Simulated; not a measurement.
Input (RPA@PBE/def2-TZVPP):

Input:
```yaml
crystal:
  periodic: [false, false, false]
  atoms:
    - {symbol: Lu, position_ang: [0.00101534, -0.00048698, 0.00041153]}
    - {symbol: F, position_ang: [-1.75146815, -1.05049730, 0.08362501]}
    - {symbol: F, position_ang: [0.01051017, 1.88550886, -0.78925551]}
    - {symbol: F, position_ang: [1.73294808, -0.83116979, 0.70238400]}
basis:
  gaussian:
    orbitals: def2-TZVPP
hamiltonian:
  xc: pbe
magnetization: {spin_polarized: true, initial_magnetization: 2}
correlation: {method: rpa, electrons: outside_noble_gas}
```

Output:

```
Functional definition: PBE
integrals: 0.41 GiB planned
1390 factors; integrals over basis functions are off by at most 1.4e-3 eV
mean field: 0.89 GiB planned
mean field evaluation 1: about -41769.0926 eV, gradient 1.4e2 eV
mean field evaluation 2: about -41769.0884 eV, gradient 1.4e2 eV
mean field evaluation 4: about -41781.9374 eV, gradient 1.4e2 eV
mean field evaluation 8: about -41795.8130 eV, gradient 3.0e1 eV
mean field evaluation 16: about -41797.4567 eV, gradient 8.3e-1 eV
mean field evaluation 32: about -41797.2992 eV, gradient 4.9e-1 eV
mean field evaluation 64: about -41797.2991 eV, gradient 3.0e-1 eV
mean field evaluation 96: about -41797.3026 eV, gradient 2.3e-1 eV
mean field evaluation 128: about -41797.3012 eV, gradient 1.4e-1 eV
mean field -41797.46085862 eV, -1536.0283552176 hartree, gradient 2.7e-6 eV, S^2 2.002723; 5 other end points of the search recorded, 0 dependent functions left out
23 core orbitals not correlated, not the lowest: weight in the atoms' cores, before any rotation towards them, 0.433 or more for the frozen orbitals, at most 0.416 for the correlated occupied ones
reference -41653.51076204 eV, -1530.7382867415 hartree; 13, 11 occupied and 162, 164 virtual orbitals, 1390 factors
Total energy: -41689.60195864 eV, -1532.0646137527 hartree
```

The spin state was set to a triplet, which is an excited state of LuF₃: the ground state is a closed-shell singlet (Lu³⁺, 4f¹⁴), not computed in this run.
